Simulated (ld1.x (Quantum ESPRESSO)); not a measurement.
**Building the RRKJ potential for Pd (PBE, fully relativistic).**

Input for ld1.x (Quantum ESPRESSO) 7.5:

```
&input
   title='Pd', zed=46., rel=2, dft='PBE', iswitch=3,
   config='[Kr] 4d9 5s0 5p0', rel_dist='average',
   nld=5, rlderiv=1.60, eminld=-9.0, emaxld=5.0, deld=0.04
 /
 &inputp
   pseudotype=2, tm=.false., rho0=0.01, lloc=1,
   nlcc=.true., rcore=0.80,
   file_pseudopw='Pd.UPF', file_wfcaegen='ae.wfc', file_wfcncgen='nc.wfc', file_beta='beta', file_chi='chi'
 /
3
4S  1  0   2.00   0.00  1.45  1.45  0.0
4D  3  2   9.00   0.00  1.35  1.35  0.0
4P  2  1   6.00   0.00  1.15  1.15  0.0
 &test
   configts(1)='4s2 4p6 4d9 5s0 5p0'
 /
```

Command:

```bash
ld1.x < Pd.in > Pd.out
```

The program printed (shortened: banner, matrices, multipoles, cross overlaps and the repeated all-electron block are left out):

```
Program LD1 v.7.5
     --------------------------- All-electron run ----------------------------

     Pd
     dirac relativistic calculation

     atomic number is 46.00
     dft =PBE   lsd =0 sic =0 latt =0  beta=0.20 tr2=1.0E-14
     Exchange-correlation= PBE
                           (   1   4   3   4   0   0   0)
     mesh =1235 r(mesh) =  99.12271 a.u. xmin = -7.00 dx = 0.01250
     1 Ry =  13.60569312 eV, c = 137.03599908

     n l j   nl                  e(Ry)          e(Ha)          e(eV)
     Spin orbit split results
     1 0 0.5 1S 1( 2.00)     -1776.0253      -888.0127    -24164.0553
     2 0 0.5 2S 1( 2.00)      -259.9489      -129.9744     -3536.7849
     2 1 0.5 2P 1( 2.00)      -241.1712      -120.5856     -3281.3011
     2 1 1.5 2P 1( 4.00)      -229.4554      -114.7277     -3121.8992
     3 0 0.5 3S 1( 2.00)       -47.5523       -23.7761      -646.9819
     3 1 0.5 3P 1( 2.00)       -40.1425       -20.0712      -546.1659
     3 1 1.5 3P 1( 4.00)       -38.1005       -19.0502      -518.3833
     4 0 0.5 4S 1( 2.00)        -7.1020        -3.5510       -96.6277
     4 1 0.5 4P 1( 2.00)        -4.8143        -2.4072       -65.5024
     4 1 1.5 4P 1( 4.00)        -4.4871        -2.2435       -61.0495
     3 2 1.5 3D 1( 4.00)       -24.9848       -12.4924      -339.9357
     3 2 2.5 3D 1( 6.00)       -24.5777       -12.2888      -334.3966
     4 2 1.5 4D 1( 3.60)        -1.0954        -0.5477       -14.9034
     4 2 2.5 4D 1( 5.40)        -1.0601        -0.5301       -14.4239
     5 0 0.5 5S 1( 0.00)        -0.8116        -0.4058       -11.0417
     5 1 0.5 5P 1( 0.00)        -0.4718        -0.2359        -6.4198
     5 1 1.5 5P 1( 0.00)        -0.4539        -0.2270        -6.1760
     Averaged results
     1 0     1S 1( 2.00)     -1776.0253      -888.0127    -24164.0553
     2 0     2S 1( 2.00)      -259.9489      -129.9744     -3536.7849
     2 1     2P 1( 6.00)      -233.3606      -116.6803     -3175.0332
     3 0     3S 1( 2.00)       -47.5523       -23.7761      -646.9819
     3 1     3P 1( 6.00)       -38.7811       -19.3906      -527.6441
     4 0     4S 1( 2.00)        -7.1020        -3.5510       -96.6277
     4 1     4P 1( 6.00)        -4.5962        -2.2981       -62.5338
     3 2     3D 1(10.00)       -24.7405       -12.3703      -336.6122
     4 2     4D 1( 9.00)        -1.0742        -0.5371       -14.6157
     5 0     5S 1( 0.00)        -0.8116        -0.4058       -11.0417
     5 1     5P 1( 0.00)        -0.4599        -0.2300        -6.2573

     final scf error:  6.7E-15 reached in  24 iterations

     Etot =  -10093.217759 Ry,   -5046.608879 Ha, -137325.223448 eV

     Ekin =   10542.636039 Ry,    5271.318020 Ha,  143439.870658 eV
     Encl =  -24430.049279 Ry,  -12215.024639 Ha, -332387.753463 eV
     Eh   =    4082.001736 Ry,    2041.000868 Ha,   55538.462941 eV
     Exc  =    -287.806255 Ry,    -143.903127 Ha,   -3915.803584 eV

     normalization and overlap integrals

     s(1S/1S) =  1.000000  <r> =   0.0319  <r2> =    0.0014  r(max) =   0.0207
     s(2S/2S) =  1.000000  <r> =   0.1380  <r2> =    0.0225  r(max) =   0.1175
     s(2P/2P) =  1.000000  <r> =   0.1171  <r2> =    0.0169  r(max) =   0.0904
     s(2P/2P) =  1.000000  <r> =   0.1221  <r2> =    0.0182  r(max) =   0.0950
     s(3S/3S) =  1.000000  <r> =   0.3790  <r2> =    0.1645  r(max) =   0.3401
     s(3P/3P) =  1.000000  <r> =   0.3712  <r2> =    0.1603  r(max) =   0.3275
     s(3P/3P) =  1.000000  <r> =   0.3820  <r2> =    0.1696  r(max) =   0.3401
     s(4S/4S) =  1.000000  <r> =   0.9455  <r2> =    1.0139  r(max) =   0.8469
     s(4P/4P) =  1.000000  <r> =   1.0192  <r2> =    1.1917  r(max) =   0.8903
     s(4P/4P) =  1.000000  <r> =   1.0506  <r2> =    1.2668  r(max) =   0.9129
     s(3D/3D) =  1.000000  <r> =   0.3556  <r2> =    0.1510  r(max) =   0.2819
     s(3D/3D) =  1.000000  <r> =   0.3591  <r2> =    0.1538  r(max) =   0.2819
     s(4D/4D) =  1.000000  <r> =   1.4483  <r2> =    2.5696  r(max) =   1.0875
     s(4D/4D) =  1.000000  <r> =   1.4703  <r2> =    2.6521  r(max) =   1.0875
     s(5S/5S) =  1.000000  <r> =   2.8979  <r2> =    9.5640  r(max) =   2.4507
     s(5P/5P) =  1.000000  <r> =   3.7051  <r2> =   15.7426  r(max) =   3.0690
     s(5P/5P) =  1.000000  <r> =   3.8146  <r2> =   16.6651  r(max) =   3.1863

     ------------------------ End of All-electron run ------------------------

     --------------------- Generating NC pseudopotential ---------------------

      Generating local pot.: lloc=1, j= 0.50, matching radius rcloc =   1.1500

      Generating local pot.: lloc=1, j= 1.50, matching radius rcloc =   1.1500

      Computing core charge for nlcc:

       r > 0.81 : true rho core
       r < 0.81 : rho core = a sin(br)/r    a=   7.29  b=   3.48

      Integrated core pseudo-charge :   1.99

     Fully relativistic calculation: |psi|^2

     Wfc 4S LC norm =  0.99959222 SC norm =  0.00040627 missing  0.00000150

     Wfc 4D LC norm =  0.99981028 SC norm =  0.00018957 missing  0.00000015

     Wfc 4D LC norm =  0.99981511 SC norm =  0.00017056 missing  0.00001433

      Wfc   4S  rcut= 1.450  Estimated cut-off energy=       25.82 Ry
      Using 4 Bessel functions for this wfc, rho(0) = 0.010
      This function has    0 nodes for 0 < r <    1.450

      Wfc   4D  rcut= 1.345  Estimated cut-off energy=      128.31 Ry
      This function has    0 nodes for 0 < r <    1.345

      Wfc   4D  rcut= 1.345  Estimated cut-off energy=      128.23 Ry
      This function has    0 nodes for 0 < r <    1.345

     ------------------- End of pseudopotential generation -------------------

     Computing logarithmic derivative in   1.59222
     Computing logarithmic derivative in   1.59222
     Computing the partial wave expansion
     R is outside the sphere for l=    0 j= 0.50
       no projector for channel:   1
       no projector for channel:   1
     R is outside the sphere for l=    2 j= 1.50
     R is outside the sphere for l=    2 j= 2.50

     ---------------------- Testing the pseudopotential ----------------------

     Pd
     dirac relativistic calculation

     atomic number is 46.00   valence charge is 18.00
     dft =PBE   lsd =0 sic =0 latt =0  beta=0.20 tr2=1.0E-14
     mesh =1235 r(mesh) =  99.12271 xmin = -7.00 dx = 0.01250

     n l  j  nl             e AE (Ry)       e PS (Ry)    De AE-PS (Ry)
     1 0 0.5 4S   1( 2.00)       -7.10200       -7.10200       -0.00000
     2 1 0.5 4P   1( 2.00)       -4.81434       -4.59256       -0.22178  !
     2 1 1.5 4P   1( 4.00)       -4.48706       -4.59256        0.10550  !
     3 2 1.5 4D   1( 3.60)       -1.09538       -1.09537       -0.00002
     3 2 2.5 4D   1( 5.40)       -1.06014       -1.06015        0.00002
     2 0 0.5 5S   1( 0.00)       -0.81155       -0.81768        0.00612  !
     3 1 0.5 5P   1( 0.00)       -0.47185       -0.46178       -0.01007  !
     3 1 1.5 5P   1( 0.00)       -0.45393       -0.46178        0.00785  !

     eps = 7.1E-15  iter = 18

     Etot =  -10093.217759 Ry,   -5046.608879 Ha, -137325.223448 eV
     Etotps =  -258.024154 Ry,    -129.012077 Ha,   -3510.597461 eV

     Ekin =      92.307230 Ry,      46.153615 Ha,    1255.903843 eV
     Encl =    -527.720555 Ry,    -263.860277 Ha,   -7180.003924 eV
     Ehrt =     210.180404 Ry,     105.090202 Ha,    2859.650078 eV
     Ecxc =     -29.727519 Ry,     -14.863760 Ha,    -404.463502 eV
     (Ecc =      -3.208395 Ry,      -1.604198 Ha,     -43.652443 eV)
     Epseu=      -3.063714 Ry,      -1.531857 Ha,     -41.683957 eV

     ---------------------- End of pseudopotential test ----------------------
```

Generation and configuration tests took about 2.5 s on one core of a shared server CPU.
